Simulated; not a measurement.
Basis sets compared for AlCl2(CCH) (C₂HAlCl₂). Total charge 0; singlet. Geometry PBE0-D4/def2-SVP. The program on 4 threads of Arm Neoverse V2 on a shared host; times are rough, and most runs start from earlier orbitals.

```csv
atom,x (Å),y (Å),z (Å)
Al1,0.413,-0.890,0.644
Cl2,1.937,-2.114,-0.082
Cl3,-0.358,-1.283,2.540
C4,-0.252,0.540,-0.391
C5,-0.681,1.465,-1.060
H6,-1.059,2.282,-1.651
```

Binding counts from free atoms (Al doublet, Cl doublet, C triplet, H doublet) in the same basis, without a counterpoise term.

| level | functions | energy (Eh) | HOMO (eV) | LUMO (eV) | binding per atom (eV) | wall time |
| --- | --- | --- | --- | --- | --- | --- |
| HF/6-31G | 59 | -1237.1905 | -11.60 | 0.86 | 2.71 | 0.25 s |
| HF/def2-TZVP | 179 | -1237.4068 | -11.33 | 1.34 | 3.15 | 1.1 s |
| PBE-D4/def2-SVP | 87 | -1238.6953 | -7.28 | -2.38 | 4.35 | 0.6 s |
| PBE-D4/def2-TZVP | 179 | -1239.1883 | -7.41 | -2.52 | 4.32 | 1.2 s |
| r2SCAN-D4/def2-TZVP | 179 | -1239.6686 | -7.67 | -2.27 | 4.26 | 3.2 s |
| PBE0-D4/def2-SVP | 87 | -1238.8013 | -8.58 | -1.62 | 4.25 | 0.85 s |
| PBE0-D4/def2-TZVP | 179 | -1239.2885 | -8.65 | -1.72 | 4.23 | 2.4 s |

Q: Estimate the rows for PBE-D4/def2-TZVPD, r2SCAN-D4/def2-TZVPD, PBE0-D4/def2-TZVPD.

A: 
| level | functions | energy (Eh) | HOMO (eV) | LUMO (eV) | binding per atom (eV) | wall time |
| --- | --- | --- | --- | --- | --- | --- |
| PBE-D4/def2-TZVPD | 218 | -1239.1899 | -7.44 | -2.57 | 4.32 | 2.2 s |
| r2SCAN-D4/def2-TZVPD | 218 | -1239.6695 | -7.68 | -2.31 | 4.26 | 4.4 s |
| PBE0-D4/def2-TZVPD | 218 | -1239.2896 | -8.67 | -1.76 | 4.23 | 3.2 s |
